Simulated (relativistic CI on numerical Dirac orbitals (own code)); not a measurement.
## Electric-dipole lines of Cf89+

Method of calculation: Dirac-Coulomb-Breit CI, orbitals from a KLI potential per configuration, model QED, unscaled Slater integrals (own radial code, finite nucleus).

CI space (outside the closed core 1s2): 2s2 2p5, 2s 2p6, 2s2 2p4 3s, 2s2 2p4 3p, 2s2 2p4 3d, 2p6 3s, 2p6 3p, 2p6 3d, 2s 2p5 3s, 2s 2p5 3p, 2s 2p5 3d, 2s2 2p4 4s, 2s2 2p4 4p, 2s2 2p4 4d, 2s2 2p4 4f, 2s2 2p3 3s2, 2s2 2p3 3s 3p, 2s2 2p4 5s, 2s2 2p3 3s 3d, 2s2 2p4 5p, 2s2 2p3 3p2, 2s2 2p4 5d, 2s2 2p4 5f, 2s2 2p4 5g, 2s2 2p3 3p 3d, 2s 2p5 4s, 2s 2p4 3s2, 2s2 2p3 3d2, 2s 2p5 4p, 2s 2p5 4d, 2s 2p5 4f, 2s 2p4 3s 3p, 2s 2p4 3s 3d, 2s 2p4 3p2, 2s 2p4 3p 3d, 2s 2p5 5s. Levels of other configurations are missing.

| λ vac (Å) | Lower | Upper | A (s⁻¹) | E lower (Ry) | E upper (Ry) |
| --- | --- | --- | --- | --- | --- |
| 0.5522 | 2s2 2p5 2P°_3/2 [1] | 2s2 2p4 4d 2D_5/2 [81] | 2.57e+15 | 0.00 | 1650.14 |
| 0.5586 | 2s2 2p5 2P°_1/2 [2] | 2s2 2p4 3d 2D_3/2 [186] | 4.33e+15 | 395.43 | 2026.89 |
| 0.5608 | 2s2 2p5 2P°_3/2 [1] | 2s2 2p4 3d 2D_3/2 [61] | 5.91e+15 | 0.00 | 1625.01 |
| 0.5610 | 2s2 2p5 2P°_3/2 [1] | 2s2 2p4 3d 2F_5/2 [60] | 4.26e+15 | 0.00 | 1624.43 |
| 0.5613 | 2s 2p6 2S_1/2 [3] | 2s 2p5 3d 2D°_3/2 [239] | 5.01e+15 | 451.68 | 2075.05 |
| 0.7256 | 2s2 2p5 2P°_1/2 [2] | 2s2 2p4 3d 2P_1/2 [84] | 8.55e+15 | 395.43 | 1651.29 |
| 0.7256 | 2s2 2p5 2P°_3/2 [1] | 2s2 2p4 3d 2D_5/2 [25] | 3.07e+15 | 0.00 | 1255.85 |
| 0.7259 | 2s2 2p5 2P°_1/2 [2] | 2s2 2p4 3d 2D_3/2 [83] | 8.58e+15 | 395.43 | 1650.71 |
| 0.7264 | 2s 2p6 2S_1/2 [3] | 2s 2p5 3d 2P°_3/2 [119] | 6.62e+15 | 451.68 | 1706.25 |
| 0.7282 | 2s2 2p5 2P°_3/2 [1] | 2s2 2p4 3d 2P_3/2 [24] | 6.43e+15 | 0.00 | 1251.48 |
| 0.7282 | 2s2 2p5 2P°_3/2 [1] | 2s2 2p4 3d 2D_5/2 [23] | 5.70e+15 | 0.00 | 1251.41 |
| 0.7304 | 2s 2p6 2S_1/2 [3] | 2s 2p5 3d 2P°_1/2 [116] | 9.21e+15 | 451.68 | 1699.32 |
| 0.7318 | 2s 2p6 2S_1/2 [3] | 2s 2p5 3d 2D°_3/2 [115] | 2.82e+15 | 451.68 | 1696.90 |
| 2.0698 | 2s2 2p4 3p 4D°_7/2 [10] | 2s2 2p4 4d 4F_9/2 [78] | 4.54e+14 | 1208.36 | 1648.62 |
| 2.1252 | 2s2 2p4 3d 2G_7/2 [58] | 2s2 2p4 4f 2H°_9/2 [221] | 9.04e+14 | 1622.37 | 2051.17 |
| 2.1293 | 2s2 2p4 3d 2F_7/2 [15] | 2s2 2p4 4f 2G°_9/2 [85] | 9.02e+14 | 1223.66 | 1651.63 |
| 2.1299 | 2s2 2p4 3d 2D_3/2 [19] | 2s2 2p4 4f 2F°_5/2 [100] | 8.41e+14 | 1230.94 | 1658.78 |
| 2.1304 | 2s2 2p4 3d 4D_5/2 [17] | 2s2 2p4 4f 2G°_7/2 [86] | 6.66e+14 | 1223.88 | 1651.64 |
| 2.2260 | 2s2 2p4 3d 2G_9/2 [73] | 2s2 2p4 4f 2H°_11/2 [229] | 9.16e+14 | 1646.50 | 2055.88 |
| 2.2283 | 2s2 2p4 3d 4F_9/2 [20] | 2s2 2p4 4f 4G°_11/2 [93] | 9.16e+14 | 1247.38 | 1656.34 |
| 2.2285 | 2s2 2p4 3d 2F_7/2 [21] | 2s2 2p4 4f 2G°_9/2 [94] | 7.90e+14 | 1247.42 | 1656.35 |
| 2.2352 | 2s2 2p4 3d 2D_5/2 [25] | 2s2 2p4 4f 2F°_7/2 [101] | 8.81e+14 | 1255.85 | 1663.54 |
| 2.2493 | 2s2 2p4 3d 2D_5/2 [23] | 2s2 2p4 4f 2F°_7/2 [96] | 6.72e+14 | 1251.41 | 1656.54 |
| 4.8484 | 2s2 2p4 4f 2G°_7/2 [86] | 2s2 2p4 5g 2H_9/2 [152] | 2.39e+14 | 1651.64 | 1839.59 |
| 4.8489 | 2s2 2p4 4f 2G°_9/2 [85] | 2s2 2p4 5g 2H_11/2 [151] | 2.76e+14 | 1651.63 | 1839.56 |
| 4.9346 | 2s2 2p4 4f 2G°_9/2 [94] | 2s2 2p4 5g 2H_11/2 [157] | 2.56e+14 | 1656.35 | 1841.01 |
| 4.9349 | 2s2 2p4 4f 4G°_11/2 [93] | 2s2 2p4 5g 4H_13/2 [156] | 2.79e+14 | 1656.34 | 1840.99 |
| 4.9371 | 2s2 2p4 4f 2F°_7/2 [101] | 2s2 2p4 5g 2G_9/2 [165] | 2.78e+14 | 1663.54 | 1848.12 |
| 7.0593 | 2s2 2p4 3s 4P_5/2 [4] | 2s2 2p4 3p 4D°_7/2 [10] | 2.95e+13 | 1079.27 | 1208.36 |
| 7.1071 | 2s2 2p4 3p 2D°_5/2 [7] | 2s2 2p4 3d 2F_7/2 [15] | 2.05e+13 | 1095.44 | 1223.66 |

Terms are leading LS components. Brackets give the number of a level in order of energy, since labels repeat. The list gives strong lines, with weight on those to low levels, without lines whose two gauges differ by over a factor of 2.5, among the lowest 285 of 1520 levels, so that lines to higher ones, which can be the strongest, are missing. Levels whose partners in the same complex of configurations lie outside the list can be far off, and so can their lines. Rates are taken at the computed energies, electric ones in the length gauge.

At this charge energies of transitions that change n are usually good to better than 1 %, and those within a shell (Δn = 0) to a few per cent.

LS names give the leading component of a level, which can be under half, so a name can repeat, a term be missing and a line seem to break the LS rules.

Cost: the run behind this took 2.4 s (wall time) on one thread (processor not recorded).
